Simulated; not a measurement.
Consider the ligand exchange at a Zn–N bond: `[CH3][Zn][N]([SiH3])[SiH3]` + HBr → `[CH3][Zn][Br]` + `[SiH3]N[SiH3]`.

Isolated molecules relaxed with PBE0-D4/def2-TZVP; ΔE leaves out vibrations. CCSD(T)/CBS adds triple-zeta CCSD(T) − MP2 to the extrapolated MP2 energy (def2 sets, frozen cores). This one scheme is used for every species. DFT in def2-TZVPP. HSE06 is defined as in plane-wave codes. For Br outer-core shells are correlated without core-valence functions, which leaves a few kJ/mol of doubt a bond. Scalar relativity is left out up to krypton. One conformer a species, not always the lowest.

| level | ΔE (kcal/mol) |
| --- | --- |
| HSE06-D4 | -27.4 |
| B2PLYP | -27.2 |

Task: What does CCSD(T)/CBS give? (Estimate.)

Result: The calculation gave: -26.5 kcal/mol. The listed levels differ from it by -0.9, -0.7 kcal/mol.

Largest T1 diagnostic among the species: 0.014.

From BLYP to BHLYP (50 % exact exchange), in def2-TZVPP and without D4, ΔE moves by −3.5 kcal/mol. Leaving LDA and LC-ωPBE aside and taking each functional with its dispersion term where it has one, the values, not all of them listed here, spread over 4.7 kcal/mol, from BHLYP-D4 to revPBE-D4. LDA lies +2.4 kcal/mol from PBE without D4. At CCSD(T), def2-SVP lies +3.4 kcal/mol from the extrapolated value and def2-TZVPP +2.0 kcal/mol.

CCSD(T)/CBS has its own doubt, a few kJ/mol and more with outer-core shells, so smaller differences from it don't rank the levels.

Wall times of runs on species here (2 to 14 atoms): revPBE-D4/def2-TZVPP single point (4 runs), 0.59 to 3.1 s each on 2 to 4 threads, plus one NVIDIA H100 GPU for one of the runs; PBE0-D4/def2-TZVP vibrational analysis (4 runs), 3.5 s to 2.8 min each on 2 to 4 threads, plus one NVIDIA H100 GPU for one of the runs. They ran on AMD EPYC 7R13 or Arm Neoverse V1 (where recorded). Some hosts and some GPUs were shared, so the times are rough. The program was a development build.
